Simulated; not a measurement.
Basis sets compared for trans-NiH2(NCMe)2 (C₄H₈N₂Ni). Total charge 0; singlet. Geometry PBE0-D4/def2-SVP. The program on 4 threads of Arm Neoverse V1 on a shared host; times are rough, and most runs start from earlier orbitals.

```csv
atom,x (Å),y (Å),z (Å)
C1,2.076,0.736,1.952
C2,3.098,1.098,2.912
C3,-2.076,-0.736,-1.952
C4,-3.098,-1.096,-2.913
N5,1.261,0.445,1.186
N6,-1.262,-0.447,-1.185
Ni7,0.000,-0.001,0.001
H8,0.718,0.816,-1.071
H9,3.862,0.307,2.960
H10,2.659,1.220,3.913
H11,3.587,2.039,2.620
H12,-0.718,-0.818,1.072
H13,-3.936,-0.387,-2.850
H14,-3.479,-2.107,-2.708
H15,-2.693,-1.069,-3.936
```

The restricted singlet is unstable towards broken spin symmetry in Hartree–Fock (as tested in another run); at PBE-D4/def2-SVP, PBE-D4/def2-TZVP, PBE0-D4/def2-SVP, PBE0-D4/def2-TZVP this wasn't settled. No other spin state of charge 0 was run. Another isomer (singlet) lies 0.35 eV lower at PBE0-D4/def2-TZVP; other spin states weren't run for this one.

Binding counts from free atoms (C triplet, N quartet, Ni triplet, H doublet) in the same basis, without a counterpoise term.

```
           level  functions  energy (Eh)  HOMO (eV)  LUMO (eV)  binding per atom (eV)  wall time
 PBE-D4/def2-SVP        155   -1774.0719      -3.55      -0.92                   4.27        2 s
PBE0-D4/def2-SVP        155   -1774.0538      -5.10       0.06                   4.07      2.9 s
```

Q: Estimate the rows for PBE-D4/def2-TZVP (with forces), PBE0-D4/def2-TZVP.

A: 
```tsv
level	functions	energy (Eh)	HOMO (eV)	LUMO (eV)	binding per atom (eV)	wall time
PBE-D4/def2-TZVP (with forces)	279	-1774.6000	-3.90	-1.06	4.20	4.6 s
PBE0-D4/def2-TZVP	279	-1774.5702	-5.24	-0.05	4.01	7.5 s
```
